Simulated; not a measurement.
Saddle point of CH₈AlNS, singlet (AlH₃S ([AlH2][SH]) + CH₅N ([CH3][NH2]) → CH₆AlN ([CH3][NH][AlH2]) + H₂S (still joined by a long Al–S bond); bonds formed: S2–H5; dative contacts that become bonds: Al1–N6; bonds broken: H5–N6; bonds weakened to dative contacts: Al1–S2), PBE0-D4/def2-TZVP structure:

```
atom    x (Å)    y (Å)    z (Å)
 Al1  -0.9306  -1.1518   0.0231
  S2   0.7168  -1.3292   1.9741
  H3  -0.2329  -2.0153  -1.1141
  H4  -2.3082  -1.5055   0.7266
  H5   0.4128  -0.0627   1.3902
  N6  -0.5114   0.6446   0.0170
  C7   0.3780   1.2824  -0.9370
  H8   1.7769  -1.4959   1.1656
  H9  -1.2048   1.2935   0.3641
 H10   0.9389   2.1105  -0.4890
 H11  -0.1443   1.6742  -1.8183
 H12   1.1086   0.5551  -1.3021
```

Energies are electronic, without zero-point energy. Barriers and step energies count from the start structure reached by relaxing down the imaginary mode; all methods use the PBE0-D4 structures, on which another method's saddle can fall below an end. Computed with an electronic-structure code (basis: def2-TZVPP, with def2-QZVPP for the basis limit); correlated methods freeze the cores. B3LYP uses VWN-RPA correlation. Extrapolation: Hartree–Fock as exp(−7.88 √X), correlation as X^−2.97.

```tsv
method	barrier (kcal/mol)	step energy (kcal/mol)
SPW92	?	29.33
PBE-D4	28.93	28.36
BLYP-D4	28.97	26.66
r2SCAN-D4	?	29.99
B97M-V	33.90	29.94
PBE0-D4	32.66	30.25
B3LYP-D4	32.04	28.29
r2SCAN0-D4	34.26	31.07
BHLYP-D4	36.21	30.20
CAM-B3LYP-D4	33.52	28.79
wB97X-V	?	29.81
wB97M-V	34.17	29.45
B2PLYP	33.22	28.79
PBE-QIDH	34.88	31.18
RPA on PBE	33.31	28.28
HF	42.53	31.10
MP2	33.97	30.26
CCSD	36.06	30.01
CCSD(T)	34.62	29.90
```

(1) Fill in the withheld barriers. (An estimate is asked for; the value comes from the calculation.)

The T1 diagnostic stays at or below 0.012.

Results:

(1) The calculation gives: SPW92 27.22; r2SCAN-D4 31.75; wB97X-V 34.71 kcal/mol. Each is the energy of the saddle less that of the start structure, by the same method.

For comparison, the barrier by CCSD(T) at an estimated basis limit (MP2 extrapolated from triple and quadruple zeta, plus CCSD(T) − MP2 in triple zeta) is 34.88 kcal/mol.

Labels in which every atom is bracketed show which atoms are joined, not bond orders.

For scale, one of the runs: CCSD(T)/def2-TZVPP, 258 basis functions, launched by `dft run in.yaml --threads 4 --pin off --events-out ev --progress --plain --max-ram 9574MiB`. Time: 120 s of wall clock on 4 CPU threads of an Arm Neoverse V1; the host was shared. Peak host memory: 5.6 GiB.
